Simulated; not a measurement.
The numbers below are computed, except where a source is named.
Species: the nobelium ion No2+. Configuration: [Rn] 5f14 (the NIST ground configuration).

Level of theory: scalar-relativistic Kohn-Sham, PBE, spin-polarised, spherical densities, point nucleus (a radial shooting solver on a logarithmic mesh with Libxc functionals).

Energy parts (hartree):
| part | energy |
|---|---|
| total | -36591.7646 |
| kinetic | 45545.7797 |
| electron-nucleus | -94922.8119 |
| Hartree | 13357.1914 |
| exchange-correlation | -571.9238 |

Orbitals (lengths in bohr, moments of r in powers of bohr; <r^-3> diverges for s and p1/2; r(max) is where P^2 peaks):
orbital  occ.  eigenvalue (hartree)    r(max)  <r^-3>
1s          2             -5530.423  0.006595       -
2s          2             -1077.857   0.04071       -
2p          6             -855.0955   0.03613   74850
3s          2             -281.0184    0.1163       -
3p          6             -220.6922    0.1221   18930
3d         10             -177.1997    0.1004    1885
4s          2             -76.00223    0.2580       -
4p          6             -56.42524    0.2815    5253
4d         10             -39.84755    0.2840   486.2
4f         14             -23.29912    0.2421   112.7
5s          2             -17.96782    0.5227       -
5p          6             -11.66576    0.5885    1378
5d         10              -5.93988    0.6545   107.5
6s          2              -2.91265     1.094       -
6p          6              -1.49771     1.351   196.6
5f         14              -0.76909    0.7848   13.18

The highest occupied level is 5f at -20.928 eV. Summed over all electrons, <r^2> = 51.22 bohr^2, which gives a Langevin (diamagnetic) susceptibility term of -40.6 x 10^-6 cm^3/mol. For comparison, the ionisation energy in NIST's Atomic Spectra Database is 25.8 eV (semi-empirical). In exact Kohn-Sham theory the highest level is minus the ionisation energy, but local and semilocal functionals leave it too shallow, through self-interaction and a potential that decays too fast; potentials with the right tail come closer. The density falls to 0.001 e/bohr^3 at r = 3.43 bohr.

Beside tabulated values, note that scalar-relativistic runs lack spin-orbit coupling.

Timing: the run behind this took 0.4 s (wall time) on one thread (processor not recorded).
